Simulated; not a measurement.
Species: Ac2+. Configuration: [Rn] 7s1 (the NIST ground configuration). Calculated with a radial shooting solver on a logarithmic mesh with Libxc functionals: Dirac Kohn-Sham, PBE, spin-unpolarised, spherical densities, point nucleus.

Unscreened Slater integrals over Kohn-Sham orbitals (hartree). Large and small components are both included.

F0(7s1/2,7s1/2): 0.24240
F0(7s1/2,6p3/2): 0.29014
G1(7s1/2,6p3/2): 0.036836
F0(7s1/2,6p1/2): 0.29515
G1(7s1/2,6p1/2): 0.024362
F0(7s1/2,6s1/2): 0.29956
G0(7s1/2,6s1/2): 0.014674
F0(6p3/2,6p3/2): 0.44824
F2(6p3/2,6p3/2): 0.24589
F0(6p3/2,6p1/2): 0.47229
G2(6p3/2,6p1/2): 0.24719
F0(6p3/2,6s1/2): 0.49308
G1(6p3/2,6s1/2): 0.29560
F0(6p1/2,6p1/2): 0.50268
F0(6p1/2,6s1/2): 0.52971
G1(6p1/2,6s1/2): 0.36255
F0(6s1/2,6s1/2): 0.56319

The calculation behind this took 0.26 s on one thread (processor not recorded).
